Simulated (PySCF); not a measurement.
Cl$_{3}$In, charge +1, doublet, at a GFN2-xTB geometry (such geometries of metal compounds can be far from the true shape) (a state made from the parent by changing its charge; the spin is typed, not shown lowest) (core potentials on In).

PySCF was given this input:
```python
from pyscf import gto, scf, dft

mol = gto.M(
    atom='''
In   -0.00000000   -0.00000000   -0.00000000
Cl    2.29165336   -0.20818506   -0.44925316
Cl   -0.92222567   -1.03274104    1.89203338
Cl   -1.36942769    1.24092610   -1.44278022
''',
    basis='def2-sv(p)',
    ecp={'In': 'def2-sv(p)'},
    charge=1,
    spin=1,
    verbose=4,
)

mf = dft.UKS(mol)
mf.xc = 'b3lyp'
mf.kernel()
```

### Question
What does this run give for the HOMO energy, Mulliken (on the basis functions themselves) charges in atom order, number of basis functions, total energy, <S^2>?

### Answer

The HOMO energy is -14.25 eV. The Mulliken (on the basis functions themselves) charges in atom order comes out as In1 0.80, Cl2 0.07, Cl3 0.07, Cl4 0.07. The number of basis functions is 80. The total energy comes out as -3140.283727 Ry and the <S^2> comes out as 0.753.

These values belong to the state on which the SCF converged, which isn't shown to be the lowest.
